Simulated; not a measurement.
The gradient vanishes at this geometry of GeH4 (point group Td).

```xyz
5

Ge     0.0000     0.0000     0.0000
H     -0.6410    -0.8766    -1.0815
H      0.5606    -0.8910     1.1140
H     -1.0561     0.9445     0.5842
H      1.1364     0.8230    -0.6165
```
Charge 0, spin multiplicity 1.

Question: A frequency calculation with frozen-core CCSD(T)/def2-TZVP, restricted follows. What does it show?

Answer: Minimum. Harmonic wavenumbers (cm⁻¹): 832, 832, 832, 929, 929, 2194 (the lowest ones).
